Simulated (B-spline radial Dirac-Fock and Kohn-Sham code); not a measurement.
Atomic SCF run for Cf⁺

ΔSCF core binding energies without Breit or QED terms, calculated with an atomic code on a B-spline grid. Keys: rel is the Hamiltonian (dirac, or spin-free x2c and nr, where L3 and M5 stand for the whole 2p and 3d shells), method is hf or an exchange,correlation pair (spin-unpolarised, also for the hole states), nuc the nuclear model, radius_factor scales its radius, rmax is the box in bohr, h the logarithmic mesh step, order the B-spline order, points the quadrature points per cell, c_factor scales the speed of light, and damp, ndamp, maxit and tol steer the iteration. The run stops when the commutator error falls below 10·tol·max(1, Z/10), or the numerical noise floor, and the energy has settled to about 1e-8 Ha; the virial ratio is −V/T.

Input (task.json):

```json
{"items": [{"Z": 98, "q": 1, "cfg": [[1, 0, 2], [2, 0, 2], [2, 1, 6], [3, 0, 2], [3, 1, 6], [3, 2, 10], [4, 0, 2], [4, 1, 6], [4, 2, 10], [4, 3, 14], [5, 0, 2], [5, 1, 6], [5, 2, 10], [5, 3, 10], [6, 0, 2], [6, 1, 6], [7, 0, 1]], "A": 251, "rrms": 5.8435, "do": "settings", "holes": ["K", "L3", "M5"],
  "settings": [{"rel": "dirac", "method": "hf", "nuc": "fermi", "radius_factor": 1.0, "rmax": 45.0, "h": 0.3, "order": 8, "points": 10, "c_factor": 1.0, "maxit": 60, "damp": 0.5, "ndamp": 3, "tol": 0.0001}]}]}
```

Command: `python xray2_run.py task.json out`

Ground-state iterations:

```
iter   energy (Ha)        error
   1   -33045.19623067  4.70e+00
   2   -33052.48264112  6.40e-01
   3   -33058.74107584  1.59e-01
   4   -33059.12373717  5.08e-02
   5   -33059.18080936  2.82e-02
   6   -33059.18572923  2.22e-03
   7   -33059.18580772  6.02e-04
   8   -33059.18581555  6.03e-04
   9   -33059.18582247  3.97e-05
  10   -33059.18582256  7.73e-06
```

The ground state converged in 10 iterations, with total energy -33059.18582 Ha, virial ratio 1.78842 and highest orbital energy -11.32 eV. ΔSCF binding energies: K (1s) 135868.3 eV, L3 (2p3/2) 19989.2 eV, M5 (3d5/2) 4267.8 eV.
